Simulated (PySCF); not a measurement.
**Orbital picture of ThSi**

ωB97X at R = 2.639 Å; Th ANO-RCC-VDZP, Si ANO-RCC-VDZP; spin-free X2C with a Gaussian nucleus (PySCF 2.14). State: triplet, about 0.2 electrons in the 5f shell (Mulliken). Only the outer orbitals are listed, counted within each symmetry.

```
spin  orbital  occ.  ε (eV)  on Th (%)            main shells (%)
   α      18σ     1  -28.55         96                    96 Th p
   α      10π     1  -28.40        100                   100 Th p
   α      10π     1  -28.14        100                   100 Th p
   α      19σ     1  -14.77         21            79 Si s, 9 Th d
   α      20σ     1   -7.92         34  57 Si p, 21 Th d, 12 Th s
   α      11π     1   -7.72         44           54 Si p, 36 Th d
   α      11π     1   -7.16         47           51 Si p, 40 Th d
   α      21σ     1   -6.63         99           67 Th s, 29 Th d
   α       5δ     0   -0.19         98           86 Th d, 10 Th p
   α       5δ     0   -0.14         99                    99 Th d
   α      12π     0   -0.05         89  48 Th p, 39 Th d, 10 Si p
   β      10π     1  -28.03        100                   100 Th p
   β      10π     1  -27.89        100                   100 Th p
   β      18σ     1  -27.77         97                    97 Th p
   β      19σ     1  -12.90         20            80 Si s, 9 Th s
   β      11π     1   -6.68         53           48 Th d, 45 Si p
   β      20σ     1   -6.43         88    78 Th s, 9 Si p, 8 Th p
   β      11π     0   -0.98         50           50 Si p, 45 Th d
   β      21σ     0   -0.73         62           52 Th d, 39 Si p
   β       5δ     0    0.02         99                    99 Th d
```

Which are the highest filled and the lowest empty level, where do they sit, and how wide is the gap?

Highest filled β 20σ at -6.43 eV (in %: 78 Th s, 9 Si p, 8 Th p); lowest empty β 11π at -0.98 eV (in %: 50 Si p, 45 Th d); the gap at ωB97X is 5.45 eV.

The bond order (Mayer) is 2.49 and the ⟨S²⟩ is 2.059. The charge on Th (Mulliken, basis-dependent) is 0.00, the charge on Th (Löwdin, basis-dependent) is -0.05 and the dipole moment (positive dipole means Th(−)Si(+)) is -3.28 D.

Spin–orbit coupling is left out, which matters for elements this heavy, above all for dissociation energies. With d or f electrons several states lie close, and the lowest PBE0 determinant need not be the measured ground state.
